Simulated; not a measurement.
Reactions of C$_{3}$H$_{4}$BF (`BC1(F)C=C1`).

Gas-phase electronic energies from the program, PBE0-D4/def2-TZVP geometries. CBS: MP2 limit from def2 TZ/QZ plus the TZ coupled-cluster correction, frozen cores. This one scheme is used for every species. DFT in def2-TZVPP. For Ge outer-core shells are correlated without core-valence functions, which leaves a few kJ/mol of doubt a bond. Scalar relativity is left out up to krypton. Each species was taken in one conformer, which may not be the lowest.

```csv
reaction,CCSD(T)/CBS(def2) (kJ/mol)
`BC1(F)C=C1` + `[CH3][GeH]([NH2])[F]` → `B[NH][GeH]([CH3])[F]` + `FC1C=C1`,-124
`BC1(F)C=C1` + `CCCO` → `BOCCC` + `FC1C=C1`,?
`BC1(F)C=C1` + `O[SiH](F)F` → `B[Si](O)(F)F` + `FC1C=C1`,46
`BC1(F)C=C1` + `C[SiH](N)Cl` → `BN[SiH](C)Cl` + `FC1C=C1`,-118
`BC1(F)C=C1` + `N#CO` → `BOC#N` + `FC1C=C1`,?
`BC1(F)C=C1` + `CN[SiH2][SiH3]` → `BN(C)[SiH2][SiH3]` + `FC1C=C1`,-137
`BC1(F)C=C1` + NH₃ → `NC1(F)C=C1` + BH₃,67
```

(1) Fill in the missing values. (Best estimate.)

Largest T1 diagnostic: 0.016, for `BOC#N`.

Results:

(1) The calculation gave: `BC1(F)C=C1` + `CCCO` → `BOCCC` + `FC1C=C1`: -135.6 kJ/mol; `BC1(F)C=C1` + `N#CO` → `BOC#N` + `FC1C=C1`: -109.8 kJ/mol.

Wall times of runs on species here: PBE0-D4/def2-TZVP vibrational analysis (15 runs), 3.5 s to 4.8 min each. They ran on 2 to 4 threads of various AMD EPYC, Arm Neoverse and Intel Xeon processors (where recorded), plus one NVIDIA H100 GPU for one of the runs. Some shared hosts and GPUs; development build.
